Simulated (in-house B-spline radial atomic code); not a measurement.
What moves the levels of Rn ([Xe] 4f14 5d10 6s2 6p6)? Computed with a B-spline radial code for spherical atoms: Dirac-Hartree-Fock, average of configuration, Fermi nucleus of rms radius 5.5521 fm.

Baseline run (computed): total energy -23602.2227 hartree, 1s1/2 at -3641.244 hartree, 6p3/2 at -10.45 eV with <r> = 2.582 bohr.

Changing the nucleus:

```json
{"nucleus": "Fermi nucleus of rms radius 5.5568 fm, A = 204", "ΔE (eV)": "0.318"}
{"nucleus": "Fermi nucleus of rms radius 5.5569 fm, A = 205", "ΔE (eV)": "0.325"}
{"nucleus": "Fermi nucleus of rms radius 5.564 fm, A = 206", "ΔE (eV)": "0.806"}
{"nucleus": "Fermi nucleus of rms radius 5.5652 fm, A = 207", "ΔE (eV)": "0.888"}
{"nucleus": "Fermi nucleus of rms radius 5.5725 fm, A = 208", "ΔE (eV)": "1.38"}
{"nucleus": "Fermi nucleus of rms radius 5.5743 fm, A = 209", "ΔE (eV)": "1.51"}
{"nucleus": "Fermi nucleus of rms radius 5.5813 fm, A = 210", "ΔE (eV)": "1.98"}
{"nucleus": "Fermi nucleus of rms radius 5.585 fm, A = 211", "ΔE (eV)": "2.23"}
{"nucleus": "Fermi nucleus of rms radius 5.5915 fm, A = 212", "ΔE (eV)": "2.67"}
{"nucleus": "Fermi nucleus of rms radius 5.654 fm, A = 218", "ΔE (eV)": "6.94"}
{"nucleus": "Fermi nucleus of rms radius 5.6648 fm, A = 219", "ΔE (eV)": "7.67"}
{"nucleus": "Fermi nucleus of rms radius 5.6731 fm, A = 220", "ΔE (eV)": "8.24"}
{"nucleus": "Fermi nucleus of rms radius 5.6834 fm, A = 221", "ΔE (eV)": "8.95"}
{"nucleus": "Fermi nucleus of rms radius 5.6915 fm, A = 222", "ΔE (eV)": "9.5"}
```

A larger nucleus binds the electrons less, roughly as the density at the nucleus times the change of the nuclear <r²>. The reference is A = 202.

Timing: 15 timed runs behind this needed 1.6 to 1.8 s of wall time each (median 1.8 s), on one thread (processor not recorded).
